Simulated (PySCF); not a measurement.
F₆In₂, singlet, geometry from GFN2-xTB (such geometries of metal compounds can be far from the true shape) (core potentials on In); PySCF with B3LYP/def2-SVP.

The PySCF input:
```python
from pyscf import gto, scf, dft

mol = gto.M(
    atom='''
In    1.740992   -0.014580   -0.010754
In   -1.740992    0.014580    0.010754
F     0.011009    1.318108   -0.004677
F     2.571538    0.704504    1.597160
F     2.539455   -0.747304   -1.628729
F    -0.011009   -1.318108    0.004677
F    -2.551486   -0.693206    1.633841
F    -2.559506    0.736007   -1.602272
''',
    basis='def2-svp',
    ecp={'In': 'def2-svp'},
    charge=0,
    spin=0,
    verbose=4,
)

mf = dft.RKS(mol)
mf.xc = 'b3lyp'
mf.kernel()
mf.analyze()
```

Task: What does PySCF print? Leave out banner, timings and long lists.

Result: 
```
PySCF version 2.14.0

[INPUT] verbose = 4
[INPUT] num. atoms = 8
[INPUT] num. electrons = 96
[INPUT] charge = 0
[INPUT] spin (= nelec alpha-beta = 2S) = 0
[INPUT] symmetry False subgroup None
[INPUT] Mole.unit = angstrom
[INPUT] Symbol           X                Y                Z      unit          X                Y                Z       unit  Magmom
[INPUT]  1 In     1.740992000000  -0.014580000000  -0.010754000000 AA    3.289998065059  -0.027552206896  -0.020322114744 Bohr   0.0
[INPUT]  2 In    -1.740992000000   0.014580000000   0.010754000000 AA   -3.289998065059   0.027552206896   0.020322114744 Bohr   0.0
[INPUT]  3 F      0.011009000000   1.318108000000  -0.004677000000 AA    0.020803994905   2.490863122598  -0.008838249085 Bohr   0.0
[INPUT]  4 F      2.571538000000   0.704504000000   1.597160000000 AA    4.859502538912   1.331319613661   3.018194977110 Bohr   0.0
[INPUT]  5 F      2.539455000000  -0.747304000000  -1.628729000000 AA    4.798874455657  -1.412199891792  -3.077851741137 Bohr   0.0
[INPUT]  6 F     -0.011009000000  -1.318108000000   0.004677000000 AA   -0.020803994905  -2.490863122598   0.008838249085 Bohr   0.0
[INPUT]  7 F     -2.551486000000  -0.693206000000   1.633841000000 AA   -4.821609750662  -1.309969487905   3.087512021086 Bohr   0.0
[INPUT]  8 F     -2.559506000000   0.736007000000  -1.602272000000 AA   -4.836765354181   1.390851655763  -3.027855257059 Bohr   0.0

nuclear repulsion = 715.205502867423
number of shells = 56
number of NR pGTOs = 266
number of NR cGTOs = 136
basis = def2-svp
ecp = {'In': 'def2-svp'}

******** <class 'pyscf.dft.rks.RKS'> ********
method = RKS
initial guess = minao
damping factor = 0
level_shift factor = 0
DIIS = <class 'pyscf.scf.diis.CDIIS'>
diis_start_cycle = 1
diis_space = 8
diis_damp = 0
SCF conv_tol = 1e-09
SCF conv_tol_grad = None
SCF max_cycles = 50
direct_scf = True
direct_scf_tol = 1e-13
XC library pyscf.dft.libxc version 7.1.2
    S. Lehtola, C. Steigemann, M. J. T. Oliveira, and M. A. L. Marques,  SoftwareX 7, 1–5 (2018)
XC functionals = b3lyp
    P. J. Stephens, F. J. Devlin, C. F. Chabalowski, and M. J. Frisch,  J. Phys. Chem. 98, 11623 (1994)
radial grids:
    Treutler-Ahlrichs [JCP 102, 346 (1995); DOI:10.1063/1.469408] (M4) radial grids

becke partition: Becke, JCP 88, 2547 (1988); DOI:10.1063/1.454033
pruning grids: <function nwchem_prune>
grids dens level: 3
symmetrized grids: False
atomic radii adjust function: <function treutler_atomic_radii_adjust>
small_rho_cutoff = 0
Set gradient conv threshold to 3.16228e-05
Initial guess from minao.
tot grids = 129320
init E= -936.449466591949
  HOMO = -1.01288916579092  LUMO = -0.91820777012347  gap/eV = 2.57641
cycle= 1 E= -978.169417895468  delta_E= -41.7  |g|= 2.34  |ddm|= 17.2
  HOMO = -0.204877272317296  LUMO = -0.0406126757670883  gap/eV = 4.46987
cycle= 2 E= -978.525677240665  delta_E= -0.356  |g|= 1.91  |ddm|= 5.46
  HOMO = -0.343535549867393  LUMO = -0.141927646440219  gap/eV = 5.48603
cycle= 3 E= -979.057994200387  delta_E= -0.532  |g|= 0.762  |ddm|= 2.18
  HOMO = -0.403214040497483  LUMO = -0.156485190396836  gap/eV = 6.71383
cycle= 4 E= -979.149662308463  delta_E= -0.0917  |g|= 0.189  |ddm|= 0.666
  HOMO = -0.390875762480792  LUMO = -0.15503167792027  gap/eV = 6.41764
cycle= 5 E= -979.156103939969  delta_E= -0.00644  |g|= 0.0204  |ddm|= 0.157
  HOMO = -0.392085838637411  LUMO = -0.153975974033713  gap/eV = 6.47930
cycle= 6 E= -979.1561841398  delta_E= -8.02e-05  |g|= 0.0071  |ddm|= 0.0245
  HOMO = -0.391926053364773  LUMO = -0.153872004569251  gap/eV = 6.47778
cycle= 7 E= -979.156192332324  delta_E= -8.19e-06  |g|= 0.00144  |ddm|= 0.00528
  HOMO = -0.392020385600695  LUMO = -0.153946203426223  gap/eV = 6.47833
cycle= 8 E= -979.156192686029  delta_E= -3.54e-07  |g|= 0.000238  |ddm|= 0.00124
  HOMO = -0.392006649164653  LUMO = -0.153962649413899  gap/eV = 6.47751
cycle= 9 E= -979.156192699006  delta_E= -1.3e-08  |g|= 1e-05  |ddm|= 0.000249
  HOMO = -0.392006343584534  LUMO = -0.153962456484411  gap/eV = 6.47750
cycle= 10 E= -979.156192699044  delta_E= -3.82e-11  |g|= 3.96e-06  |ddm|= 2.45e-05
  HOMO = -0.392006762193438  LUMO = -0.153962285591209  gap/eV = 6.47752
Extra cycle  E= -979.156192699038  delta_E= 5.91e-12  |g|= 8.09e-06  |ddm|= 9.27e-06
converged SCF energy = -979.156192699038
**** SCF Summaries ****
Total Energy =                        -979.156192699038229
Nuclear Repulsion Energy =             715.205502867423093
One-electron Energy =                -2934.194263735116692
Two-electron Energy =                 1239.832568168655371
Two-electron Coulomb Energy =         1336.433640381088935
DFT Exchange-Correlation Energy =      -96.601072212433635
HOMO-LUMO gap [eV] =                     6.477520142752108
**** MO energy ****
MO #1   energy= -24.7069873274542  occ= 2
MO #2   energy= -24.706896980191   occ= 2
MO #3   energy= -24.6694420928129  occ= 2
MO #4   energy= -24.6694286340508  occ= 2
MO #5   energy= -24.6694068469876  occ= 2
MO #6   energy= -24.6693872679616  occ= 2
MO #7   energy= -4.74993623761276  occ= 2
MO #8   energy= -4.74993422816236  occ= 2
MO #9   energy= -3.15866262302618  occ= 2
MO #10  energy= -3.15866001727515  occ= 2
MO #11  energy= -3.15317758308476  occ= 2
MO #12  energy= -3.15313710419027  occ= 2
MO #13  energy= -3.14970652454433  occ= 2
MO #14  energy= -3.14970620442493  occ= 2
MO #15  energy= -1.16044895025915  occ= 2
MO #16  energy= -1.14948092756539  occ= 2
MO #17  energy= -1.123760900863    occ= 2
MO #18  energy= -1.12358352202404  occ= 2
MO #19  energy= -1.11841931342534  occ= 2
MO #20  energy= -1.11841818250179  occ= 2
MO #21  energy= -0.848881580990409 occ= 2
MO #22  energy= -0.845739034986648 occ= 2
MO #23  energy= -0.844485388997521 occ= 2
MO #24  energy= -0.842088620843958 occ= 2
MO #25  energy= -0.841924976677468 occ= 2
MO #26  energy= -0.840338425515254 occ= 2
MO #27  energy= -0.836568015465538 occ= 2
MO #28  energy= -0.83467163552048  occ= 2
MO #29  energy= -0.833230190652421 occ= 2
MO #30  energy= -0.831902519623347 occ= 2
MO #31  energy= -0.527326862077819 occ= 2
MO #32  energy= -0.504326576106959 occ= 2
MO #33  energy= -0.469523535355673 occ= 2
MO #34  energy= -0.453169124364721 occ= 2
MO #35  energy= -0.451648910912294 occ= 2
MO #36  energy= -0.439632393174646 occ= 2
MO #37  energy= -0.430873576423877 occ= 2
MO #38  energy= -0.428369859057067 occ= 2
MO #39  energy= -0.419985524714216 occ= 2
MO #40  energy= -0.413247407177681 occ= 2
MO #41  energy= -0.404361067617287 occ= 2
MO #42  energy= -0.398132456675917 occ= 2
MO #43  energy= -0.397645936314789 occ= 2
MO #44  energy= -0.394409032433792 occ= 2
MO #45  energy= -0.393455893419714 occ= 2
MO #46  energy= -0.392192005346517 occ= 2
MO #47  energy= -0.39203724909576  occ= 2
MO #48  energy= -0.392006762193438 occ= 2
MO #49  energy= -0.153962285591209 occ= 0
MO #50  energy= -0.119753068005974 occ= 0
MO #51  energy= -0.0507328056334694 occ= 0
MO #52  energy= -0.0309055655029659 occ= 0
MO #53  energy= 0.00820175001742385 occ= 0
MO #54  energy= 0.0415599854929889 occ= 0
MO #55  energy= 0.0417145927999999 occ= 0
MO #56  energy= 0.066352522414188  occ= 0
Dipole moment(X, Y, Z, Debye):  0.00004, -0.00001, -0.00008
```
